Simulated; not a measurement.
The numbers below are computed, except where a source is named.
All-electron atom: Mc I in [Rn] 5f14 6d9.75 7s2 7p3 6f0.25 (fractional occupations, a model configuration). Level of theory: scalar-relativistic Kohn-Sham, SCAN, spin-polarised, spherical densities, finite nucleus; open shells are filled with parallel spins first (spin-orbit coupling, left out, can overturn this in heavy ions); meta-GGA in the generalised Kohn-Sham scheme; Fermi nuclear charge, rms radius 6.1 fm (estimated from 0.836 A^(1/3) + 0.57 fm) (a radial shooting solver on a logarithmic mesh with Libxc functionals).

Radial electron density D(r) = 4 pi r^2 rho(r):

```
   r/bohr * D(r) (the largest magnitude, 236, reaches the edge; | marks zero)
0.0004367 |       *
0.0006515 |            *
0.0009642 |                 *
 0.001438 |                        *
 0.002129 |                                *
 0.003176 |                                       *
 0.004738 |                                          *
 0.007011 |                                        *
  0.01046 |                                   *
   0.0156 |                                      *
  0.02309 |                                                   *
  0.03445 |                                                      *
  0.05099 |                                            *
  0.07606 |                                                     *
   0.1135 |                                               *
   0.1679 |                                        *
   0.2505 |                                     *
   0.3737 |                 *
   0.5531 |                 *
   0.8251 |       *
    1.221 |   *
    1.822 | *
    2.718 |*
    4.022 *
        6 *
     8.88 *
    19.76 *
    29.25 *
    43.63 *
    65.09 *
```

D(r) has 6 maxima, at r = 0.00478, 0.0296, 0.0871, 0.203, 0.468, 40.9 bohr, and minima at 0.0115, 0.0526, 0.148, 0.386 bohr, inside which lie 1.76, 10.40, 30.18, 62.89 electrons.

Cost: the run behind this took 0.97 s of wall time on one thread (processor not recorded).
